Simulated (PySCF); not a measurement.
# C7H15BO: core ionisation energies

Species: C₇H₁₅BO.
SMILES with atom numbers: `[CH3:1][CH:2]([CH3:3])[O:4][C@H:5]1[BH:6][CH2:7][CH2:8][CH2:9]1`

The calculation used PySCF 2.14.0, delta-SCF UKS SCAN, pcX-2 on the ionised atom, pcseg-1 elsewhere, spin-free X2C. Vertical ΔSCF values, vacuum level as zero.

Give the core binding energies atom by atom.

```tsv
atom(s)	environment	level	binding energy (eV)	above the level's lowest (eV)	count
C7	sp3 carbon bound to boron	C 1s	289.99	0.00	1
C9	ring CH2 carbon	C 1s	290.27	+0.28	1
C1	methyl carbon	C 1s	290.38	+0.39	1
C3	methyl carbon	C 1s	290.39	+0.40	1
C8	ring CH2 carbon	C 1s	290.46	+0.47	1
C5	sp3 carbon bound to oxygen	C 1s	291.12	+1.13	1
C2	sp3 carbon bound to oxygen	C 1s	291.72	+1.73	1
O4	ether oxygen	O 1s	537.69	0.00	1
```

Lowest listed C 1s: C7, bonded to C, 2 H and B. Highest, 1.73 eV above it: C2, bonded to O, 2 C and H. Summing the Pauling electronegativity differences to the bonded atoms, each weighted by its formal bond order, gives -1.21 for the lowest site and +0.54 for the highest; no listed site has a larger sum than the highest. The values 290.38 and 290.39 eV lie too close for their order to be trusted.

Which photon wavelength matches the C 1s of C5 threshold?

λ = hc/E = 12398.42 eV Å / 291.12 eV = 42.589 Å.

Which photon energy gives electrons from C 1s of C5 a kinetic energy of 100 eV, and what is their de Broglie wavelength?

hν = 291.12 + 100 = 391.12 eV, recoil neglected; λ = 12.264 Å/√(E/eV) = 1.23 Å.

Not every level is listed. No level of boron is listed. Geometry: PBE0-D3(BJ)/def2-SVP, one conformer, isolated molecule.

On one thread, Arm Neoverse N1 (aarch64), shared host with 64 logical CPUs at a one-minute load of 53, this took 5.2 min and 0.96 GiB of memory at its peak.
